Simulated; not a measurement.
# Molecular dynamics of Zr4H3S8N

input.yaml

```yaml
accuracy: low
crystal:
  lattice:
    - [7.36, 0.0, 0.0]
    - [-3.68, 6.373947, 0.0]
    - [0.0, 0.0, 14.9]
  atoms:
    - { symbol: Zr, position: [0.00015748, 0.0016514, 0.12105444] }
    - { symbol: S, position: [0.33263157, 0.16835405, 0.21766817] }
    - { symbol: S, position: [0.16557003, 0.33391245, 0.02392603] }
    - { symbol: Zr, position: [0.00058476, 0.50274164, 0.12140859] }
    - { symbol: S, position: [0.3324571, 0.66721653, 0.2181188] }
    - { symbol: S, position: [0.16700863, 0.83443195, 0.02438457] }
    - { symbol: Zr, position: [0.49896046, 0.00051548, 0.1219578] }
    - { symbol: S, position: [0.83315848, 0.16756875, 0.21840522] }
    - { symbol: S, position: [0.66667136, 0.33413225, 0.02432554] }
    - { symbol: Zr, position: [0.49996278, 0.50076313, 0.11985193] }
    - { symbol: S, position: [0.83247703, 0.66787672, 0.21739121] }
    - { symbol: S, position: [0.66589499, 0.83562089, 0.02420983] }
    - { symbol: "N", position: [0.16454478, 0.8394928, 0.39138929] }
    - { symbol: H, position: [0.10998668, 0.92329612, 0.42521127] }
    - { symbol: H, position: [0.08484629, 0.6894939, 0.41540934] }
    - { symbol: H, position: [0.31808806, 0.89986082, 0.40924776] }
basis:
  ecutwfc: 420.0
kpoints:
  mp_grid: { grid: [2, 2, 1] }
hamiltonian:
  xc: pbe
  dispersion: d3bj
scf:
  occupations: { method: fermi_dirac, width: 0.02 }
  lower_state_search: "off"
md:
  timestep: 0.5
  n_steps: 60
  ensemble: nve
  temperature: 600.0
  initial_velocities: maxwell_boltzmann
  seed: 682064
```

Run as:

```bash
$ dft run input.yaml --threads 1 --pin off --max-ram 3072MiB --backend cpu --events-out ev --progress --plain --runs-dir out
```

It starts from a relaxed structure.

Output, in part (step lines):

```
md step     0: t =     0.00 fs  T =   600.0 K  F+E_penalty+E_count = -24406.03170455 eV  E_kin = 1.163340 eV  conserved = -24404.86836456 eV  (9 SCF iters)
[... lines left out ...]
```

The steps, from the saved trajectory:

| time (fs) | T (K) | potential energy less start (eV) | conserved less start (meV/atom) |
| --- | --- | --- | --- |
| 0.0 | 600 | 0.000 | 0.00 |
| 1.0 | 589 | 0.022 | 0.03 |
| 2.0 | 566 | 0.067 | 0.06 |
| 3.0 | 547 | 0.103 | 0.07 |
| 4.0 | 537 | 0.123 | 0.05 |
| 5.0 | 528 | 0.141 | 0.03 |
| 6.0 | 513 | 0.170 | 0.05 |
| 7.0 | 501 | 0.193 | 0.08 |
| 8.0 | 506 | 0.184 | 0.06 |
| 9.0 | 516 | 0.163 | 0.02 |
| 10.0 | 512 | 0.172 | 0.01 |
| 11.0 | 489 | 0.216 | 0.04 |
| 12.0 | 461 | 0.270 | 0.06 |
| 13.0 | 438 | 0.314 | 0.06 |
| 14.0 | 420 | 0.349 | 0.05 |
| 15.0 | 401 | 0.387 | 0.04 |
| 16.0 | 378 | 0.431 | 0.07 |
| 17.0 | 363 | 0.460 | 0.08 |
| 18.0 | 364 | 0.459 | 0.05 |
| 19.0 | 365 | 0.456 | 0.02 |
| 20.0 | 353 | 0.480 | 0.03 |
| 21.0 | 330 | 0.524 | 0.05 |
| 22.0 | 309 | 0.564 | 0.06 |
| 23.0 | 294 | 0.594 | 0.05 |
| 24.0 | 278 | 0.625 | 0.04 |
| 25.0 | 256 | 0.667 | 0.05 |
| 26.0 | 238 | 0.704 | 0.09 |
| 27.0 | 238 | 0.703 | 0.08 |
| 28.0 | 254 | 0.671 | 0.04 |
| 29.0 | 268 | 0.645 | 0.04 |
| 30.0 | 276 | 0.629 | 0.05 |

All steps were run. The conserved energy stayed within 0.093 meV per atom of its start (net change 0.055 meV per atom), so the integration is sound. A run of 0.03 ps of so small a system gives no equilibrium averages. Limits of this set-up: slab without dipole correction, low accuracy level.

Mean squared displacements from the first frame to the last, about the centre of mass: Zr 0.01 Å², S 0.01 Å², N 0.23 Å², H 0.34 Å².

Last frame:

```xyz
16
Lattice="7.3600 0.0000 0.0000 -3.6800 6.3739 0.0000 0.0000 0.0000 14.9000" Properties=species:S:1:pos:R:3
Zr 0.063 0.069 1.807
S 1.966 1.077 3.153
S 0.062 2.128 0.340
Zr -1.917 3.185 1.911
S 0.053 4.200 3.200
S -1.840 5.297 0.515
Zr 3.717 -0.007 1.826
S 5.498 1.050 3.287
S 3.617 2.087 0.240
Zr 1.749 3.176 1.755
S 3.781 4.212 3.138
S 1.858 5.364 0.287
N -2.308 5.550 5.912
H -2.497 6.131 6.708
H -2.468 4.598 6.194
H -1.347 5.696 5.539
```

Run time: 5.6 min on 1 thread of Arm Neoverse V2, with other jobs on the host, peak memory 0.91 GiB.
